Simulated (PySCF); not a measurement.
## How methods differ on the ionisation energy of Pa⁺

Pa⁺ [Rn] 5f2 7s2 (high-spin determinant) → Pa²⁺ [Rn] 5f2 6d1 (high-spin determinant), as a difference of total energies. All numbers are calculated (PySCF 2.14, the spin-free X2C one-electron Hamiltonian (Gaussian nucleus), in cc-pVDZ-X2C). Correlated levels: valence: [Xe] 4f14 5d10 frozen. The calculations carry no spin-orbit coupling.

```tsv
method	ionisation energy (eV)
UHF	10.662
MP2 (valence)	12.040
SCS-MP2 (valence)	11.989
CCSD (valence)	11.853
CCSD(T) (valence)	11.986
```

How much does correlation contribute at CCSD(T) (valence)?

11.986 − (10.662) = 1.324 eV, measured against UHF.

A first-order spin-orbit estimate (lowest level to lowest level, LS coupling) adds -0.256 eV.

The ground level that NIST lists for one species does not belong to the high-spin term computed here, so part of any gap is the choice of state.

Errors of the correlated levels include the incompleteness of this basis and the frozen core.

One determinant can mix LS terms or lose the atom's symmetry, so its energy needn't be that of a pure term.

For comparison: 11.9 ± 0.4 eV (semi-empirical (NIST evaluation); NIST Atomic Spectra Database, ionization energies).
